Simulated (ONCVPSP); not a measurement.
# Debugging a pseudopotential input (plutonium (Pu), ONCVPSP 4.0.1)

Command:

```bash
oncvpsp.x < Pu.dat > Pu.out
```

Input:

```
# ATOM AND REFERENCE CONFIGURATION
# atsym  z   nc   nv     iexc    psfile
  Pu 94.00   14    3        4      upf
#
#   n    l    f
    1    0    2.00
    2    0    2.00
    2    1    6.00
    3    0    2.00
    3    1    6.00
    3    2   10.00
    4    0    2.00
    4    1    6.00
    4    2   10.00
    4    3   14.00
    5    0    2.00
    5    1    6.00
    5    2   10.00
    6    0    2.00
    5    3    6.00
    6    1    6.00
    7    0    2.00
#
# PSEUDOPOTENTIAL AND OPTIMIZATION
# lmax
    3
#
#   l,   rc,      ep,       ncon, nbas, qcut
    0    3.10    0.00    4    8    1.70
    1    0.10    0.00    3    6    3.60
    2    2.65    0.13    3    6    4.10
    3    1.15    0.00    4    7    9.50
#
# LOCAL POTENTIAL
# lloc, lpopt,  rc(5),   dvloc0
    4    4    0.85    2.00
#
# VANDERBILT-KLEINMAN-BYLANDER PROJECTORs
# l, nproj, debl
    0    1    1.60
    1    3    2.90
    2    2    3.50
    3    1    2.00
#
# MODEL CORE CHARGE
# icmod, fcfact, rcfact
    4    0.60    0.00
#
# LOG DERIVATIVE ANALYSIS
# epsh1, epsh2, depsh
   -2.00    5.00    0.02
#
# OUTPUT GRID
# rlmax, drl
    6.00    0.01
#
# TEST CONFIGURATIONS
# ncnf
    4
# nvcnf
#   n    l    f
    3
    5    3    6.00
    6    1    6.00
    7    0    1.00
#
    3
    5    3    6.00
    6    1    6.00
    7    0    0.00
#
    3
    5    3    5.00
    6    1    6.00
    7    0    0.00
#
    4
    5    3    6.00
    6    1    6.00
    7    0    0.00
    7    1    2.00
#
```

This is an input that runs to its end, with one change: rc of l = 1 set to 0.10 bohr. The unchanged file is no sound one. Note: ghosts flagged at negative energy: s at -513.7 eV, s at -135.8 eV; GHOST(+) flagged for d at 45.2 eV, p at 49.6 eV. A true bound ghost makes a file unfit for plane-wave use.

Q: How does the run end?

A: The program refuses the input: "test_data: rc < rc(lloc) for l = 1. Not allowed.".

```
ONCVPSP  (Optimized Norm-Conservinng Vanderbilt PSeudopotential)
scalar-relativistic version 4.0.1

test_data: rc < rc(lloc) for l = 1.  Not allowed.
ERROR: test_data found   1 ERROR; stopping
```
